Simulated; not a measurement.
Ionisation ladder of arsenic, from As to As21+. Each ion is in the ground configuration listed by NIST, and IE = E(next ion) - E(this ion). Calculated with a radial shooting solver on a logarithmic mesh with Libxc functionals: non-relativistic Kohn-Sham, TPSS, spin-polarised, spherical densities, point nucleus; open shells are filled with parallel spins first; meta-GGA in the generalised Kohn-Sham scheme.

species      configuration  E (hartree)  IE, Delta-SCF (eV)  <r> HOMO (bohr)  IE, NIST (eV)       kind  error (eV)
As       [Ar] 3d10 4s2 4p3  -2235.81510              10.040             2.50          9.789       exp.      +0.251
As+      [Ar] 3d10 4s2 4p2  -2235.44614              18.645             2.29         18.589       exp.      +0.056
As2+     [Ar] 3d10 4s2 4p1  -2234.76093              27.910             2.14          28.35       exp.      -0.439
As3+         [Ar] 3d10 4s2  -2233.73526              49.084             1.77           50.2       exp.      -1.066
As4+         [Ar] 3d10 4s1  -2231.93144              62.453             1.70           62.8       exp.      -0.317
As5+             [Ar] 3d10  -2229.63633              121.88            0.658          121.2       exp.        +0.7
As6+              [Ar] 3d9  -2225.15742              151.29            0.634            147     theory        +4.3
As7+              [Ar] 3d8  -2219.59759              182.52            0.612            180     theory        +2.5
As8+              [Ar] 3d7  -2212.89016              215.41            0.592            213     theory        +2.4
As9+              [Ar] 3d6  -2204.97411              249.79            0.575            247     theory        +2.8
As10+             [Ar] 3d5  -2195.79466              297.28            0.550            296     theory        +1.3
As11+             [Ar] 3d4  -2184.86964              336.28            0.536            333     theory        +3.3
As12+             [Ar] 3d3  -2172.51170              376.74            0.522            375     theory        +1.7
As13+             [Ar] 3d2  -2158.66678              418.58            0.509            418     theory        +0.6
As14+             [Ar] 3d1  -2143.28414              461.68            0.498            460     theory        +1.7
As15+                 [Ar]  -2126.31788              588.09            0.529            588  semi-emp.        +0.5
As16+         [Ne] 3s2 3p5  -2104.70579              628.69            0.522            629  semi-emp.        -0.1
As17+         [Ne] 3s2 3p4  -2081.60175              668.93            0.516            673  semi-emp.        -4.0
As18+         [Ne] 3s2 3p3  -2057.01890              724.56            0.507            729  semi-emp.        -4.3
As19+         [Ne] 3s2 3p2  -2030.39187              767.80            0.501            774  semi-emp.        -6.2
As20+         [Ne] 3s2 3p1  -2002.17556              810.59            0.495            814  semi-emp.        -3.4
As21+             [Ne] 3s2  -1972.38698              898.61            0.505            912  semi-emp.       -13.1

Reference values: NIST Atomic Spectra Database (exp. = measured, semi-emp. = semi-empirical, theory = theoretical value adopted there). Errors are taken from the NIST values before rounding. The ionisation energy per charge of the ion left behind rises most, in proportion, at As5+ ([Ar] 3d10), from 12.491 to 20.313 eV. Against the entries that are not theoretical the mean signed error is -0.3 % and the largest +2.6 %. Relativity is left out here; it binds the outer s electron of As21+ more strongly by about 7.4 eV or 0.82 % (one-electron estimate). Open shells are spherical and high-spin; term and fine-structure splittings are not resolved.

Timing: 23 timed runs behind this took 0.08 to 3.4 s of wall time each (median 0.12 s), on one thread (processor not recorded).
